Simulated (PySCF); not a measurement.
Isomers of C5H10FN.

All values: PBE0/pcSseg-1 (PySCF) at GFN2-xTB geometries, gas phase, one conformer each.

Question: Rank by LUMO energy, lowest first.
A. `[CH3:1]/[C:2]([F:3])=[C:4](\[CH3:5])[CH2:6][NH2:7]` with C2–C4–C6–N7 121°, C4–C6–N7–H 177° and -64°
B. `[CH3:1][CH2:2]/[N:3]=[C:4](/[CH3:5])[CH2:6][F:7]` with C1–C2–N3–C4 180°, N3–C4–C6–F7 180°
C. `[CH2:1]=[N:2][C:3]([CH3:4])([CH3:5])[CH2:6][F:7]` with C1–N2–C3–C4 -139°, N2–C3–C6–F7 -68°
D. `[CH3:1][C@@H:2]1[C@H:3]([NH2:4])[CH2:5][C@H:6]1[F:7]` with C2–C3–N4–H -177° and -57°, C1–C2–C3–N4 -14°, C2–C3–C5–C6 12°, C3–C5–C6–F7 -130°, C1–C2–C6–C5 135°

Answer: C (-0.14 eV), B (0.02 eV), A (0.67 eV), D (1.15 eV).

Question: Rank by the lowest Hirshfeld charge on any atom, highest value first.
A. `[CH2:1]=[N:2][C:3]([CH3:4])([CH3:5])[CH2:6][F:7]` with C1–N2–C3–C4 -139°, N2–C3–C6–F7 -68°
B. `[CH3:1]/[C:2]([F:3])=[C:4](\[CH3:5])[CH2:6][NH2:7]` with C2–C4–C6–N7 121°, C4–C6–N7–H 177° and -64°
C. `[CH3:1][CH2:2]/[N:3]=[C:4](/[CH3:5])[CH2:6][F:7]` with C1–C2–N3–C4 180°, N3–C4–C6–F7 180°

Answer: A (-0.135 e), C (-0.154 e), B (-0.231 e).

Question: Rank by dipole moment, lowest first.
A. `[CH3:1]/[C:2]([F:3])=[C:4](\[CH3:5])[CH2:6][NH2:7]` with C2–C4–C6–N7 121°, C4–C6–N7–H 177° and -64°
B. `[CH2:1]=[N:2][C:3]([CH3:4])([CH3:5])[CH2:6][F:7]` with C1–N2–C3–C4 -139°, N2–C3–C6–F7 -68°
C. `[CH3:1][C@@H:2]1[C@H:3]([NH2:4])[CH2:5][C@H:6]1[F:7]` with C2–C3–N4–H -177° and -57°, C1–C2–C3–N4 -14°, C2–C3–C5–C6 12°, C3–C5–C6–F7 -130°, C1–C2–C6–C5 135°
D. `[CH3:1][CH2:2]/[N:3]=[C:4](/[CH3:5])[CH2:6][F:7]` with C1–C2–N3–C4 180°, N3–C4–C6–F7 180°

Answer: A (0.39 D), D (1.41 D), B (1.57 D), C (1.81 D).

All values together:

| SMILES | μ (D) | HOMO (eV) | LUMO (eV) | lowest IAO charge (e) | highest IAO charge (e) | lowest Hirshfeld charge (e) | highest Hirshfeld charge (e) |
| --- | --- | --- | --- | --- | --- | --- | --- |
| C=NC(C)(C)CF | 1.57 | -7.09 | -0.14 | -0.443 (C) | +0.152 (H) | -0.135 (N) | +0.053 (C) |
| C[C@@H]1[C@H](N)C[C@H]1F | 1.81 | -6.80 | 1.15 | -0.567 (N) | +0.247 (H) | -0.233 (N) | +0.112 (H) |
| C/C(F)=C(\C)CN | 0.39 | -6.63 | 0.67 | -0.579 (N) | +0.264 (C) | -0.231 (N) | +0.110 (H) |
| CC/N=C(/C)CF | 1.41 | -6.96 | 0.02 | -0.438 (C) | +0.166 (C/H) | -0.154 (N) | +0.086 (C) |

Conformers: `[CH2:1]=[N:2][C:3]([CH3:4])([CH3:5])[CH2:6][F:7]` with C1–N2–C3–C4 -139°, N2–C3–C6–F7 -68°; `[CH3:1][C@@H:2]1[C@H:3]([NH2:4])[CH2:5][C@H:6]1[F:7]` with C2–C3–N4–H -177° and -57°, C1–C2–C3–N4 -14°, C2–C3–C5–C6 12°, C3–C5–C6–F7 -130°, C1–C2–C6–C5 135°; `[CH3:1]/[C:2]([F:3])=[C:4](\[CH3:5])[CH2:6][NH2:7]` with C2–C4–C6–N7 121°, C4–C6–N7–H 177° and -64°; `[CH3:1][CH2:2]/[N:3]=[C:4](/[CH3:5])[CH2:6][F:7]` with C1–C2–N3–C4 180°, N3–C4–C6–F7 180°.

Timing: 4 timed runs behind this (PBE0/pcSseg-1 NMR shielding; inputs of 17 atoms) took 36 to 63 s of wall time each, on one thread of AMD EPYC or Intel Xeon Platinum 8259CL (where recorded). Some hosts were shared with other jobs.
